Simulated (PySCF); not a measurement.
**Where the electron goes**

C₇H₁₄SSi.
Geometry (PBE0-D3(BJ)/def2-SVP, Å), atoms numbered from 1 in this order:
```xyz
23
C7H14SSi angstrom
Si     3.5440    0.7638   -0.7750
S      2.6993   -1.0630   -0.0511
C      1.0154   -0.4600    0.3176
C      0.0559   -1.5691    0.7890
C     -0.9304   -1.2060   -0.3424
C     -2.1698   -0.4065    0.0629
C     -1.6675    1.0249    0.2713
C     -0.6161    1.1973   -0.8284
C      0.0884   -0.1550   -0.8832
H      4.9729    0.4768   -1.0877
H      2.8469    1.2492   -2.0062
H      3.4480    1.8400    0.2602
H      1.0964    0.3802    1.0258
H     -0.3236   -1.4476    1.8153
H      0.4813   -2.5785    0.6948
H     -1.1710   -2.0441   -1.0112
H     -2.6783   -0.8248    0.9462
H     -2.8975   -0.4209   -0.7657
H     -1.1975    1.1250    1.2652
H     -2.4705    1.7761    0.2263
H     -1.1122    1.3924   -1.7940
H      0.0787    2.0330   -0.6450
H      0.5511   -0.3777   -1.8548
```

Method: TDDFT wB97X-D/def2-SVPD, vertical, gas phase, core orbitals frozen in the response (PySCF 2.14.0, density-fitted response routines).

Frontier orbitals with the atoms that hold most of them (Löwdin shares over 4%, at most four atoms; ? is withheld):

```csv
orbital,ε (eV),atoms
LUMO+2,2.16,"Si1 17%, S2 10%, C8 6%, H21 5%"
LUMO+1,2.13,"S2 35%, Si1 26%, H10 8%, C3 8%"
LUMO,1.80,"S2 31%, Si1 30%, H11 11%, H12 10%"
HOMO,-8.59,?
HOMO-1,-10.13,?
HOMO-2,-10.38,"S2 24%, C3 15%, C5 13%, C9 9%"
HOMO-3,-10.55,"C5 20%, C4 17%, C9 14%, S2 12%"
```

Give the leading atoms of the HOMO.

S2 (bonded to C and Si) 65%; C3 (bonded to 2 C, S and H) 10%; Si1 (bonded to S and 3 H) 9%; C9 (bonded to 3 C and H) 5%. By element: sulfur 65%, carbon 15% or more, silicon 9%.

Give the leading atoms of the HOMO-1.

S2 (bonded to C and Si) 27%; C3 (bonded to 2 C, S and H) 14%; C4 (bonded to 2 C and 2 H) 12%; C9 (bonded to 3 C and H) 10%. By element: carbon 36% or more, sulfur 27%.

The HOMO–LUMO gap is 10.39 eV. Where does the response calculation put the lowest singlet, and from which orbitals?

S1 is at 5.64 eV (f = 0.0048), 4.75 eV below the gap, made of HOMO→LUMO (69%). Without the coupling terms of the response equations the lowest excitation would equal the gap.

Next come S2 at 6.24 eV (f 0.016), HOMO→LUMO+1 (72%), HOMO→LUMO (16%); S3 at 6.86 eV (f 0.0026), HOMO→LUMO+4 (58%), HOMO→LUMO+6 (13%), HOMO→LUMO+2 (10%); S4 at 7.00 eV (f 0.0023), HOMO→LUMO+2 (51%), HOMO→LUMO+1 (13%), HOMO→LUMO+4 (13%); S5 at 7.23 eV (f 0.0078), HOMO→LUMO+7 (60%), HOMO-1→LUMO (11%).

On an Arm Neoverse V2 with one thread (shared host), this took 3.3 min and 1.6 GiB of memory at its peak.

One conformer stands for the species.

Without π bonds the low states are Rydberg-like; a valence basis with one diffuse set may place them up to an eV too high.
